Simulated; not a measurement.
CH8BGeN can be A, `B[CH2][GeH2][NH2]`, or B, `BC[NH][GeH3]`.

Program: an electronic-structure code. Geometries: PBE0-D4/def2-TZVP. ΔE: electronic, gas phase. CCSD(T)/CBS adds triple-zeta CCSD(T) − MP2 to the extrapolated MP2 energy (def2 sets, frozen cores). DFT in def2-TZVPP. B3LYP here is the variant with VWN-RPA as its local correlation; programs differ in this. For Ge outer-core shells are correlated without core-valence functions, which leaves a few kJ/mol of doubt a bond. Scalar relativity is left out up to krypton. Each species was taken in one conformer, which may not be the lowest.

(1) Which is lower in electronic energy at CCSD(T)/CBS, and by how much? (An estimate is asked.)

(2) Give E(B) − E(A) in kJ/mol with PBE0-D4, B3LYP, B3LYP-D4, r2SCAN-D4, B2PLYP, ωB97M-V, MP2/def2-TZVPP. (Best estimate.)

Largest T1 diagnostic: 0.012.

Answers

(1) Computed: A, by 106.9 kJ/mol.

(2) Computed: PBE0-D4 94.5, B3LYP 93.7, B3LYP-D4 95.1, r2SCAN-D4 96.2, B2PLYP 100.7, ωB97M-V 99.3, MP2/def2-TZVPP 112.5. None reverses the order clearly.

From PBE to PBE0 (25 % exact exchange), in def2-TZVPP and without D4, E(B) − E(A) moves by +6.8 kJ/mol.

Wall-clock times of runs on species here (12 atoms): PBE0-D4/def2-TZVPP single point (2 runs), 3.1 to 3.2 s each; CCSD(T)/def2-TZVPP single point (2 runs), 3.1 to 3.4 min each. They ran on 4 threads of Arm Neoverse V1 or Arm Neoverse V2. The hosts were shared with other jobs. The program was a development build.
